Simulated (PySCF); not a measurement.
Results of a calculation; reference values are marked as such.
**SiGeH5O**

SiGeH5O is a small molecule (built as: Ge site whose three back bonds go to OSiH3, H, H), neutral, doublet. The structure, one conformer, was relaxed in the gas phase by PBE0-D3(BJ)/def2-SVP. No frequency run checks that it is a minimum.

SMILES: [SiH3][O][GeH2]

```
atom   x (Å)   y (Å)   z (Å)
 Ge1  -0.789   0.732  -1.493
  O2  -0.199  -0.401  -0.251
 Si3   0.515  -0.336   1.245
  H4  -2.040   0.058  -2.112
  H5   0.347   0.898  -2.540
  H6   0.995  -1.705   1.588
  H7  -0.461   0.118   2.283
  H8   1.677   0.608   1.251
```

EPR values by unrestricted B3LYP, IGLO-III on O Si, def2-TZVP-core on Ge, pcH-1 on H (-core: s and p functions uncontracted, three tight s functions added).

Task: Predict g and the largest hyperfine couplings. Where does the spin sit?

Result: g = 1.9946, 2.0021, 2.0149. The spin sits on Ge1 (78 %, bonded to 1 O + 2 H) by Mulliken populations.
```
atom  isotope  isotropic (MHz)  dipolar, principal values (MHz)
 Ge1     73Ge           -251.8                -60.4, 29.8, 30.6
  H5       1H            149.7                   -6.5, 1.0, 5.4
  H4       1H            139.0                   -6.5, 1.0, 5.5
  O2      17O             -9.3                -37.4, 18.6, 18.9
  H6       1H              2.5                  -1.2, -0.9, 2.1
  H7       1H              0.4                  -1.6, -1.2, 2.8
```

Task: How do the isotropic couplings move with BHandHLYP?

Result: Ge1 -251.8 to -270.4 MHz, H5 149.7 to 148.9 MHz, H4 139.0 to 138.8 MHz, O2 -9.3 to -15.0 MHz.

Hyperfine couplings lack scalar relativity, which matters from Cu on.

Of two timed runs behind this (inputs of 8 atoms), the shorter took 94 s of wall time and the longer 1.7 min, on one thread of Arm Neoverse N1. The hosts were shared with other jobs, which can slow a run.
